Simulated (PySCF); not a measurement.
**Electron correlation in Br²⁸⁺ (bromine, charge +28)**

[He] 2s2 2p3, high-spin 4S determinant. Calculation: PySCF 2.14, in an even-tempered Gaussian basis (15 s from 8.7 bohr⁻², ratio 2.5; 9 p from 11 bohr⁻², ratio 2.5; 5 d from 46 bohr⁻², ratio 2.7; 4 f from 69 bohr⁻², ratio 2.7); no relativity, point nucleus. Frozen: nothing; 7 electrons correlated; the 10 highest virtual orbitals of each spin left out.

```csv
level,correlation energy (mhartree)
CCSD,-206.47
(T),-0.08
CCSD(T),-206.55
```

Diagnostics: T1 = 0.00012, D1 = 0.0004, largest double amplitude 0.008.

Task: Is a single reference adequate?

Result: Yes, within this model without spin-orbit coupling: T1 lies below 0.03 and no double amplitude reaches 0.07.

At this charge a non-relativistic calculation is a model, useful for the Z dependence of the correlation energy.

Spin-orbit coupling is strong in this species, so the high-spin LS determinant is a model state.
